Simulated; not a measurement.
Exchange energies: the exact (Fock) value of the Kohn-Sham orbitals and density-functional approximations, in hartree. Species: Zn2+ [Ar] 3d10; I2+ [Kr] 4d10 5s2 5p3; Zn+ [Ar] 3d10 4s1; Ra [Rn] 7s2; P [Ne] 3s2 3p3. Calculated with a radial shooting solver on a logarithmic mesh with Libxc functionals: non-relativistic Kohn-Sham, exchange-only B88, spin-polarised, spherical densities, point nucleus. Every spin shell is full or empty, so the densities are truly spherical. Functionals are evaluated on that one density, not self-consistently.

| functional | Zn2+ | I2+ | Zn+ | Ra | P |
|---|---|---|---|---|---|
| exact | -69.1175 | -173.355 | -69.2795 | -401.264 | -22.5888 |
| LDA | -65.141 | -165.10 | -65.352 | -386.47 | -20.767 |
| B88 | -69.344 | -173.38 | -69.560 | -401.35 | -22.593 |
| PBE | -69.001 | -172.60 | -69.220 | -399.76 | -22.473 |
| PBEsol | -67.425 | -169.48 | -67.636 | -394.16 | -21.796 |
| revPBE | -69.161 | -172.83 | -69.374 | -400.07 | -22.570 |
| RPBE | -69.218 | -172.92 | -69.431 | -400.19 | -22.605 |
| PW91 | -69.303 | -173.32 | -69.523 | -401.29 | -22.567 |
| PW86 | -69.395 | -172.96 | -69.622 | -399.43 | -22.717 |
| AM05 | -65.522 | -165.65 | -65.723 | -387.18 | -21.000 |
| SOGGA | -67.409 | -169.46 | -67.621 | -394.14 | -21.786 |
| G96 | -69.505 | -173.95 | -69.717 | -402.99 | -22.608 |
| SCAN | -69.400 | -173.62 | -69.607 | -401.28 | -22.656 |
| MS2 | -69.016 | -172.30 | -69.228 | -398.43 | -22.623 |
| TASK | -67.423 | -169.53 | -67.600 | -394.05 | -21.918 |

Run times: 5 timed runs behind this took 0.21 to 0.47 s of wall time each (median 0.28 s), on one thread (processor not recorded).
